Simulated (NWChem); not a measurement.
C2H3NO2Si; SMILES O=C[Si@H]1N=CO1

```xyz
9

O      0.0879     2.6893     0.0533
C     -0.1339     1.5906     0.5281
Si     0.0069    -0.0108    -0.5458
N      1.1931    -1.1978     0.0885
C      0.1211    -1.8584     0.4128
O     -1.0822    -1.2858     0.0468
H     -0.3861     1.4605     1.6287
H     -0.0911     0.2785    -2.0097
H      0.0595    -2.8249     0.9572
```
Atoms are numbered in this order, from 1.

All runs: NWChem. Geometry: optimised at PBE-D3(BJ)/def2-SVP. B3LYP is NWChem's, with the RPA form of VWN correlation.

Q: Taking B3LYP/pcseg-2 as the yardstick, which of these has the fewest basis functions while keeping “highest occupied level (eV)” within 0.2 eV of it: B3LYP/STO-3G; B3LYP/pcseg-1; B3LYP/def2-SVP; B3LYP/aug-pcseg-1?

A: B3LYP/pcseg-1.
| level | basis functions | highest occupied level (eV) | relative time (rough) |
|---|---|---|---|
| B3LYP/STO-3G | 37 | -4.22 | 1 |
| B3LYP/pcseg-1 | 103 | -7.45 | 4 |
| B3LYP/def2-SVP | 103 | -7.26 | 3 |
| B3LYP/aug-pcseg-1 | 169 | -7.51 | 10 |
| B3LYP/pcseg-2 | 226 | -7.50 | 20 |

The yardstick is one finite set, not the basis-set limit.
